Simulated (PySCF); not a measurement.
**Ionisation energy of Bk⁵¹⁺ by level of theory**

Bk⁵¹⁺ [Kr] 4d10 → Bk⁵²⁺ [Kr] 4d9 [4d3/2^4 4d5/2^5, M_J = 5/2], as a difference of total energies. Calculation: PySCF 2.14, in an even-tempered Gaussian basis (16 s from 7.7 bohr⁻², ratio 2.8; 14 p from 10 bohr⁻², ratio 2.8; 9 d from 10 bohr⁻², ratio 2.8; 3 f from 44 bohr⁻², ratio 3); the two-component X2C-1e Hamiltonian. Correlated levels: [Ar] 3d10 frozen; the 88 highest virtual spinors dropped. "Screened" scales the spin-orbit matrix elements by Boettger's factors to mimic the two-electron term; Breit and QED terms are absent.

```
                    method  ionisation energy (eV)
           GHF (spin-free)                  3111.0
          GMP2 (spin-free)                  3111.4
 GHF (screened spin-orbit)                  3079.8
GMP2 (screened spin-orbit)                  3080.3
```

Breit and QED terms and the two-electron picture change are absent.

The spin-free rows lack the spin-orbit shift.

For comparison: 3080 ± 4 eV (theoretical estimate listed by NIST; NIST Atomic Spectra Database, ionization energies).
